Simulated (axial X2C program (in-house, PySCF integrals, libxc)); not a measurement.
# Spectroscopic constants of NhH⁺

Computed with an axial X2C code built on PySCF integrals. Spin-free means the one-electron spin-free X2C Hamiltonian; two-component (2c) means X2C with spin–orbit coupling and atomic mean-field two-electron Coulomb and Gaunt terms, so the difference of the two also holds small scalar two-electron terms. Basis: Nh dyall-cv3z [14s16p11d8f1g], H dyall-v3z [6s2p1d] (cores contracted in-house); Gaussian nuclei, density fitting, unrestricted open shells. Masses: Nh 286 u (mass number), H 1.008 u.

The run was started with this input:
```json
{"zs": [113, 1], "q": 1, "bas": ["dyall-cv3z", "dyall-v3z"], "levels": ["PBE0", "HF", "BP86"], "cc": true, "r0": 1.68, "thr": -2.0, "nmax": 90, "npts": 10, "nst": 2, "ntry": 6}
```
```bash
python so2c_b.py task.json out
```

Keys: zs atomic numbers; q charge; bas basis sets; levels methods; cc coupled cluster on or off; r0 starting distance in Å; thr threshold in hartree for freezing inner shells (an s shell follows its p shell); nmax most natural virtual spinors; npts points on the curve; nst determinants followed; ntry starts of the search. HF also brings MP2.

State, spin-free: M_S = 1/2, Λ = 0 (beyond evenly filled blocks: σα); electrons by block: σα: 19, σβ: 18, π+α: 11, π+β: 11, π-α: 11, π-β: 11, δ+α: 6, δ+β: 6, δ-α: 6, δ-β: 6, φ+α: 2, φ+β: 2, φ-α: 2, φ-β: 2. Fragments: Nh+ + H.

State, 2c: Ω = 1/2 (⟨Sz⟩ = 0.48, ⟨Lz⟩ = 0.02 at PBE0); electrons by block: 1/2: 30, -1/2: 29, 3/2: 17, -3/2: 17, 5/2: 8, -5/2: 8, 7/2: 2, -7/2: 2. Fragments: Nh+ + H.

```csv
Hamiltonian,level,Re (Å),ωe (cm⁻¹),ωexe (cm⁻¹),Be (cm⁻¹),De (eV),D0 (eV),k (mdyn/Å),μ (D)
spin-free,PBE0,2.861,274.7,30.2,2.051,0.075,0.059,0.0447,0.65
spin-free,BP86,2.687,343.9,25.7,2.325,0.112,0.091,0.07,0.83
2c,PBE0,2.471,276.9,43.4,2.749,0.137,0.121,0.0454,1.15
```

Dipoles are positive if H is the positive end and refer to the centre of mass.

One determinant describes the state; a PBE0 search over occupations chose it and may have missed a lower one. De is counted from the lowest determinant-based energies of the atoms at the same level, without counterpoise correction. Density functionals use the spin component along the axis (collinear). The bond is weak and the correlated curve of this state has no minimum in the scanned range, so this well may be an artefact of the functional.

No reliable constants came from BP86 (2c), CCSD (2c), CCSD (spin-free), CCSD(T) (2c), CCSD(T) (spin-free), HF (2c), HF (spin-free), MP2 (2c), MP2 (spin-free): no minimum in range, unconverged points, a curve that is not smooth, a change of character along it, or the two Hamiltonians disagreeing along it.

Rough cost a point (2c) on 1 thread(s) of a shared host, integrals apart: PBE0 0.9 s.

The whole task took 2.8 min on 1 thread of Arm Neoverse V1, on a shared host.
